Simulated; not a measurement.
Values are calculated unless marked as measured or tabulated.
Species: H I. Configuration: 1s1.

Level of theory: non-relativistic Kohn-Sham, LDA (Slater exchange, Perdew-Wang correlation), spin-polarised, spherical densities, point nucleus; open shells are filled with parallel spins first (a radial shooting solver on a logarithmic mesh with Libxc functionals).

Energy parts (hartree):
total: -0.47871
kinetic: 0.46667
electron-nucleus: -0.96565
Hartree: 0.29839
exchange-correlation: -0.27812

Orbitals (lengths in bohr, moments of r in powers of bohr; r(90%) holds 90 % of the orbital's charge):
[
 {"orbital": "1s up", "occ.": "1", "eigenvalue (hartree)": "-0.26902", "<1/r>": "0.9657", "r(90%)": "2.84", "<r>": "1.581", "<r^4>": "30.32"}
]

The highest occupied level is 1s up at -7.320 eV. The spin density at the nucleus is 0.3023 e/bohr^3 (1s 0.3023), a Fermi contact field of 15.9 T. For comparison, the ionisation energy in NIST's Atomic Spectra Database is 13.598 eV (theoretical). In exact Kohn-Sham theory the highest level is minus the ionisation energy, but local and semilocal functionals leave it too shallow, through self-interaction and a potential that decays too fast; potentials with the right tail come closer. Virial ratio -V/T = 2.02579. The electron density at the nucleus is 0.3023 e/bohr^3. The density falls to 0.001 e/bohr^3 at r = 2.95 bohr.

Run time: the calculation behind this took 0.03 s (wall time) on one thread (processor not recorded).
